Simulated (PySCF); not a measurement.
Ge(H)(Br)(NH2)2 (BrGeH5N2), SMILES [NH2][GeH]([Br])[NH2]. Atoms are numbered in the order given.

```xyz
9

Ge     0.2140    -0.4996     0.6424
N     -1.0835    -1.7488     0.8992
N      1.5508    -1.3738    -0.2475
Br    -0.3316     1.2611    -0.8055
H      0.4952     0.1629     2.0030
H     -1.3732    -2.2286     0.0462
H     -1.9101    -1.4291     1.4040
H      2.2140    -0.7498    -0.7071
H      2.0627    -2.0469     0.3249
```
Charge 0, spin multiplicity 1.

The structure is a stationary point at TPSSh-D3(BJ)/def2-SVP. This is a generated structure with no PubChem entry under its InChIKey; it may be hypothetical. The values are those of a single conformer.

Method: PBE/def2-TZVP (PySCF).

ESP charges are fitted to the potential on shells at 1.4 to 2.0 van der Waals radii. Atomic charges (e):

```csv
atom,IAO,ESP fit,Mulliken,Löwdin,meta-Löwdin
Ge1,0.90,0.47,0.52,0.06,0.79
N2,-0.78,-0.76,-0.56,-0.33,-0.67
N3,-0.79,-0.79,-0.57,-0.34,-0.68
Br4,-0.30,[?],-0.34,0.03,-0.31
H5,-0.10,[?],0.00,-0.05,-0.08
H6,0.27,[?],0.24,0.16,0.24
H7,0.27,[?],0.23,0.15,0.24
H8,0.27,[?],0.24,0.15,0.24
H9,0.27,[?],0.23,0.15,0.23
```

Question: Complete the blanks. (The exact figures need the calculation; the answer reports its results.)

Answer: 
- Br4, ESP fit: -0.22
- H5, ESP fit: -0.03
- H6, ESP fit: 0.34
- H7, ESP fit: 0.32
- H8, ESP fit: 0.32
- H9, ESP fit: 0.35
